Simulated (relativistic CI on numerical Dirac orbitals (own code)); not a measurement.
# Energy levels of Fm LXXXIX

Calculated at this level of theory: Dirac-Coulomb-Breit CI, separate exchange-only KLI orbitals for each configuration, model QED, unscaled Slater integrals (own radial code, finite nucleus).

CI space (outside the closed core [Ne]): 3s², 3s3p, 3p², 3s3d, 3d², 3p3d, 3p4s, 3s4s, 3d4s, 3s4p, 3s4d, 3s4f, 3s5s, 3s5p, 4s², 3s5d. Levels of other configurations are missing.

```tsv
No.	Configuration	Term	J	E (10³ cm⁻¹)	%	Lifetime (s)	jj configuration (%)
1	3s²	¹S	0	0	99		closed (99)
2	3s3p	³P°	0	1887	100		3s 3p1/2 (100)
3	3s3p	³P°	1	2088	69	2.36e-11	3s 3p1/2 (100)
4	3p²	³P	0	4455	67	3.90e-12	3p1/2^2 (99)
5	3s3p	³P°	2	15117	100	4.80e-11	3s 3p3/2 (100)
6	3s3p	¹P°	1	15560	69	1.93e-14	3s 3p3/2 (100)
7	3p²	¹D	2	17399	43	3.21e-13	3p1/2 3p3/2 (64)
8	3p²	³P	1	17498	99	2.75e-14	3p1/2 3p3/2 (99)
9	3s3d	³D	1	17637	99	3.20e-14	3s 3d3/2 (99)
10	3s3d	³D	2	17900	47	1.57e-14	3s 3d3/2 (64)
11	3p3d	³F°	2	19642	75	9.63e-12	3p1/2 3d3/2 (100)
12	3p3d	³D°	1	20099	51	2.61e-14	3p1/2 3d3/2 (100)
13	3s3d	³D	3	20302	100	7.70e-13	3s 3d5/2 (100)
14	3s3d	¹D	2	20502	65	4.45e-13	3s 3d5/2 (99)
15	3p3d	³P°	2	22562	48	7.14e-13	3p1/2 3d5/2 (100)
16	3p3d	³F°	3	22610	47	8.70e-13	3p1/2 3d5/2 (100)
17	3p²	³P	2	30804	66	1.31e-14	3p3/2^2 (100)
18	3p²	¹S	0	31043	67	1.33e-14	3p3/2^2 (100)
19	3p3d	³D°	2	33057	53	1.51e-14	3p3/2 3d3/2 (100)
20	3p3d	³F°	3	33168	52	1.58e-14	3p3/2 3d3/2 (100)
21	3p3d	³P°	1	33179	56	1.49e-14	3p3/2 3d3/2 (100)
22	3p3d	³P°	0	33180	100	1.48e-14	3p3/2 3d3/2 (100)
23	3d²	³F	2	35447	70	1.77e-14	3d3/2^2 (100)
24	3p3d	³F°	4	35590	100	2.76e-14	3p3/2 3d5/2 (100)
25	3p3d	¹D°	2	35725	44	2.54e-14	3p3/2 3d5/2 (100)
26	3d²	³P	0	35780	64	1.68e-14	3d3/2^2 (100)
27	3p3d	³D°	3	35928	68	2.56e-14	3p3/2 3d5/2 (100)
28	3p3d	¹P°	1	36085	62	2.42e-14	3p3/2 3d5/2 (100)
29	3d²	³F	3	38066	100	3.43e-14	3d3/2 3d5/2 (100)
30	3d²	³P	2	38203	50	3.28e-14	3d3/2 3d5/2 (100)
31	3d²	¹G	4	38234	77	3.59e-14	3d3/2 3d5/2 (100)
32	3d²	³P	1	38280	100	3.22e-14	3d3/2 3d5/2 (100)
33	3d²	³F	4	40784	77	4.18e-13	3d5/2^2 (100)
34	3d²	¹D	2	40915	48	3.61e-13	3d5/2^2 (100)
35	3d²	¹S	0	41239	64	2.76e-13	3d5/2^2 (100)
36	3s4s	³S	1	55489	100	3.00e-15	3s 4s (100)
37	3s4s	¹S	0	55690	100	3.08e-15	3s 4s (100)
38	3s4p	³P°	0	56457	100	1.05e-14	3s 4p1/2 (100)
39	3s4p	³P°	1	56471	67	3.49e-15	3s 4p1/2 (100)
40	3p4s	³P°	0	57704	100	3.94e-15	3p1/2 4s (100)
41	3p4s	³P°	1	57717	67	3.40e-15	3p1/2 4s (100)
42	3s4p	³P°	2	61826	100	1.86e-14	3s 4p3/2 (100)
43	3s4p	¹P°	1	61882	67	6.18e-15	3s 4p3/2 (100)
44	3s4d	³D	1	62743	100	2.60e-15	3s 4d3/2 (100)
45	3s4d	³D	2	62751	61	2.60e-15	3s 4d3/2 (100)
46	3s4d	³D	3	63888	100	2.24e-15	3s 4d5/2 (100)
47	3s4d	¹D	2	63909	61	2.24e-15	3s 4d5/2 (100)
48	3s4f	³F°	2	64382	100	1.03e-15	3s 4f5/2 (100)
49	3s4f	³F°	3	64415	67	1.03e-15	3s 4f5/2 (99)
50	3s4f	³F°	4	64878	100	1.09e-15	3s 4f7/2 (100)
51	3s4f	¹F°	3	64948	67	1.09e-15	3s 4f7/2 (99)
52	3p4s	³P°	2	71013	100	4.26e-15	3p3/2 4s (100)
53	3p4s	¹P°	1	71068	67	2.49e-15	3p3/2 4s (100)
54	3d4s	³D	1	73252	100	2.89e-15	3d3/2 4s (100)
55	3d4s	³D	2	73266	61	2.90e-15	3d3/2 4s (100)
56	3d4s	³D	3	75947	100	3.11e-15	3d5/2 4s (100)
57	3d4s	¹D	2	75977	61	3.16e-15	3d5/2 4s (100)
58	3s5s	³S	1	79886	100	3.85e-15	3s 5s (100)
59	3s5s	¹S	0	79959	100	4.01e-15	3s 5s (100)
60	3s5p	³P°	0	80358	100	6.92e-15	3s 5p1/2 (100)
61	3s5p	³P°	1	80363	67	4.04e-15	3s 5p1/2 (100)
62	3s5p	³P°	2	83039	100	1.69e-14	3s 5p3/2 (100)
63	3s5p	¹P°	1	83059	67	7.09e-15	3s 5p3/2 (100)
64	3s5d	³D	1	83484	100	3.35e-15	3s 5d3/2 (100)
65	3s5d	³D	2	83488	61	3.35e-15	3s 5d3/2 (100)
66	3s5d	³D	3	84072	100	3.06e-15	3s 5d5/2 (100)
67	3s5d	¹D	2	84083	61	3.05e-15	3s 5d5/2 (100)
68	4s²	¹S	0	111521	100	1.52e-15	closed (100)
```

Energies count from the lowest computed level; ° marks odd parity; lifetimes are radiative, by E1, M1, E2, M2 decay to levels of this space only; some are left blank where a channel outside the calculation adds to the decay or the decay crosses a small, uncertain gap. Filled j subshells are mostly left out of the jj labels.

The mean weight of the leading LS term, summed over parents, in these 68 levels is 78 %, and that of the leading jj configuration (from the same eigenvectors) 99 %, so jj coupling describes them better and the LS labels are nominal.

At this charge energies of transitions that change n are usually good to better than 1 %, and those within a shell (Δn = 0) to a few per cent.

LS names give the leading component of a level, which can be under half, so a name can repeat, a term be missing and a line seem to break the LS rules.

The run behind this took 0.47 s of wall time on one thread (processor not recorded).
